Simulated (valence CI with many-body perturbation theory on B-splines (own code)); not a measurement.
## E1 transitions of Cn98+

Computed by relativistic CI+MBPT: four valence electrons over a frozen Dirac-Fock core [Ne], a basis of 11 s, 11 p, 9 d, 7 f, 5 g, 2 h, 1 i functions for each j, with the one-electron correlation potential Σ1 (screened to all orders), the two-electron term Σ2, the three-electron term Σ3, Breit, model QED; selected single and double excitations, second order for the rest (own B-spline code, finite nucleus).

The last digits are not significant, and no measured levels were compared; by estimate large intervals hold to a few tenths of a per cent, small ones and those within an open d or f shell to about a per cent. The start configuration was taken from a lighter ion of the sequence.

Lines 151 to 200 of 260 in falling wavelength, among levels below 552.94 Ry, chosen from the strongest by gf and those to the six lowest levels. Wavelengths and rates use the calculated energies. Electric multipoles are in the length gauge, E1 and E2 with the static RPA response of the core. Weak lines are less certain than strong ones. Lines between different terms over intervals too small for the method are left out, as are lines whose strength nearly cancels. The highest levels of a list are the least certain.

Levels are named by their leading jj configuration (3d3/2^4 stands for four electrons in 3d with j = 3/2), which in mixed levels can hold well under half, so a name can repeat and another be missing. Letters in brackets count levels of one name in rising energy.

```
λ vac (nm)                           Upper                   Lower   A (s⁻¹)  S (a.u.)
    0.3666  (3s 3p1/2 3p3/2 3d3/2) J=1 [b]  (3s 3p1/2^2 3p3/2) J=1  8.00e+12  5.84e-04
    0.3665  (3s 3p1/2 3p3/2 3d5/2) J=2 [d]  (3s^2 3p1/2 3d5/2) J=3  1.37e+14  1.67e-02
    0.3661  (3s 3p1/2 3p3/2 3d3/2) J=1 [c]  (3s 3p1/2^2 3p3/2) J=1  8.91e+10  6.47e-06
    0.3659  (3s 3p1/2 3p3/2 3d5/2) J=2 [d]  (3s^2 3p1/2 3d5/2) J=2  3.74e+13  4.52e-03
    0.3659  (3s 3p1/2 3p3/2 3d3/2) J=2 [b]  (3s 3p1/2^2 3p3/2) J=2  1.44e+13  1.74e-03
    0.3657  (3s 3p1/2 3p3/2 3d3/2) J=2 [c]  (3s^2 3p1/2 3d3/2) J=2  4.43e+13  5.34e-03
    0.3655      (3s 3p1/2 3p3/2^2) J=1 [b]  (3s^2 3p1/2 3p3/2) J=1  4.01e+13  2.90e-03
    0.3650  (3s 3p1/2 3p3/2 3d3/2) J=2 [c]  (3s 3p1/2^2 3p3/2) J=1  7.88e+12  9.46e-04
    0.3649              (3s^2 3d3/2^2) J=2  (3s^2 3p1/2 3d3/2) J=1  3.71e+14  4.45e-02
    0.3639  (3s 3p1/2 3p3/2 3d3/2) J=3 [b]  (3s 3p1/2^2 3p3/2) J=2  8.81e+13  1.47e-02
    0.3634          (3s^2 3p3/2 3d3/2) J=3  (3s^2 3p1/2 3p3/2) J=2  1.42e+14  2.36e-02
    0.3628  (3s 3p1/2 3p3/2 3d3/2) J=1 [b]  (3s 3p1/2^2 3p3/2) J=2  8.25e+13  5.84e-03
    0.3626  (3s 3p1/2 3p3/2 3d3/2) J=3 [c]  (3s 3p1/2^2 3p3/2) J=2  6.26e+13  1.03e-02
    0.3623  (3s 3p1/2 3p3/2 3d3/2) J=1 [c]  (3s 3p1/2^2 3p3/2) J=2  6.82e+13  4.80e-03
    0.3621      (3s 3p1/2 3d3/2^2) J=1 [a]  (3s 3p1/2^2 3d3/2) J=2  1.11e+14  7.79e-03
    0.3620  (3s 3p1/2 3p3/2 3d3/2) J=2 [d]  (3s^2 3p1/2 3d3/2) J=2  9.35e+13  1.09e-02
    0.3620          (3s^2 3d3/2 3d5/2) J=3  (3s^2 3p1/2 3d5/2) J=3  1.90e+14  3.11e-02
    0.3615          (3s^2 3d3/2 3d5/2) J=3  (3s^2 3p1/2 3d5/2) J=2  9.43e+13  1.54e-02
    0.3613  (3s 3p1/2 3p3/2 3d3/2) J=2 [d]  (3s 3p1/2^2 3p3/2) J=1  8.59e+13  1.00e-02
    0.3613  (3s 3p1/2 3p3/2 3d3/2) J=2 [c]  (3s 3p1/2^2 3p3/2) J=2  1.84e+14  2.14e-02
    0.3612  (3s 3p1/2 3p3/2 3d3/2) J=1 [d]  (3s^2 3p1/2 3d3/2) J=2  1.87e+12  1.30e-04
    0.3610          (3s^2 3p3/2 3d3/2) J=1  (3s^2 3p1/2 3p3/2) J=2  1.83e+13  1.27e-03
    0.3608          (3s^2 3d3/2 3d5/2) J=4  (3s^2 3p1/2 3d5/2) J=3  2.39e+14  4.99e-02
    0.3608          (3s^2 3p3/2 3d3/2) J=2  (3s^2 3p1/2 3p3/2) J=2  2.74e+14  3.18e-02
    0.3606      (3s 3p1/2 3d3/2^2) J=1 [a]  (3s 3p1/2^2 3d3/2) J=1  8.35e+13  5.80e-03
    0.3606      (3s 3p1/2 3d3/2^2) J=1 [b]  (3s 3p1/2^2 3d3/2) J=2  3.43e+13  2.38e-03
    0.3605          (3s^2 3d3/2 3d5/2) J=2  (3s^2 3p1/2 3d5/2) J=3  6.73e+13  7.78e-03
    0.3605  (3s 3p1/2 3p3/2 3d3/2) J=1 [d]  (3s 3p1/2^2 3p3/2) J=1  3.21e+14  2.22e-02
    0.3604          (3s 3p1/2 3d3/2^2) J=0  (3s 3p1/2^2 3d3/2) J=1  2.54e+14  5.86e-03
    0.3603          (3s^2 3d3/2^2) J=0 [b]  (3s^2 3p1/2 3d3/2) J=1  5.47e+14  1.26e-02
    0.3600          (3s^2 3d3/2 3d5/2) J=2  (3s^2 3p1/2 3d5/2) J=2  2.17e+14  2.49e-02
    0.3598      (3s 3p1/2 3d3/2^2) J=2 [b]  (3s 3p1/2^2 3d3/2) J=2  2.83e+14  3.26e-02
    0.3598          (3s^2 3d3/2^2) J=0 [a]  (3s 3p1/2^2 3p3/2) J=1  2.28e+14  5.23e-03
    0.3597          (3s^2 3p3/2 3d3/2) J=0  (3s^2 3p1/2 3p3/2) J=1  2.32e+14  5.33e-03
    0.3597          (3s^2 3p3/2 3d3/2) J=1  (3s^2 3p1/2 3p3/2) J=1  2.86e+14  1.97e-02
    0.3594          (3s^2 3p3/2 3d3/2) J=2  (3s^2 3p1/2 3p3/2) J=1  9.16e+13  1.05e-02
    0.3593          (3s^2 3p1/2 3d3/2) J=1      (3s^2 3p1/2^2) J=0  3.32e+14  2.28e-02
    0.3591          (3s^2 3d3/2 3d5/2) J=1  (3s^2 3p1/2 3d5/2) J=2  2.69e+14  1.85e-02
    0.3591      (3s 3p1/2 3d3/2^2) J=1 [b]  (3s 3p1/2^2 3d3/2) J=1  2.36e+14  1.62e-02
    0.3584      (3s 3p1/2 3d3/2^2) J=2 [b]  (3s 3p1/2^2 3d3/2) J=1  6.08e+13  6.90e-03
    0.3577  (3s 3p1/2 3p3/2 3d3/2) J=2 [d]  (3s 3p1/2^2 3p3/2) J=2  9.50e+13  1.07e-02
    0.3568  (3s 3p1/2 3p3/2 3d3/2) J=1 [d]  (3s 3p1/2^2 3p3/2) J=2  2.36e+12  1.59e-04
    0.3550              (3s^2 3d3/2^2) J=2  (3s^2 3p1/2 3d3/2) J=2  1.29e+14  1.42e-02
    0.3543              (3s^2 3d3/2^2) J=2  (3s 3p1/2^2 3p3/2) J=1  1.20e+09  1.32e-07
    0.3507              (3s^2 3d3/2^2) J=2  (3s 3p1/2^2 3p3/2) J=2  4.29e+12  4.57e-04
    0.3499          (3s^2 3d3/2^2) J=0 [b]  (3s 3p1/2^2 3p3/2) J=1  1.70e+12  3.59e-05
    0.3209  (3s 3p1/2 3p3/2 3d5/2) J=2 [a]  (3s^2 3p1/2 3d3/2) J=2  8.97e+09  7.32e-07
    0.3204  (3s 3p1/2 3p3/2 3d5/2) J=2 [a]  (3s 3p1/2^2 3p3/2) J=1  1.17e+11  9.53e-06
    0.3197  (3s 3p1/2 3p3/2 3d5/2) J=3 [a]  (3s^2 3p1/2 3d3/2) J=2  8.66e+09  9.77e-07
    0.3183  (3s 3p1/2 3p3/2 3d5/2) J=3 [b]  (3s^2 3p1/2 3d3/2) J=2  9.54e+08  1.06e-07
```

The calculation behind this took 3.1 min (wall time) on one thread of Arm Neoverse V2. The host was shared with other jobs, which can slow a run.
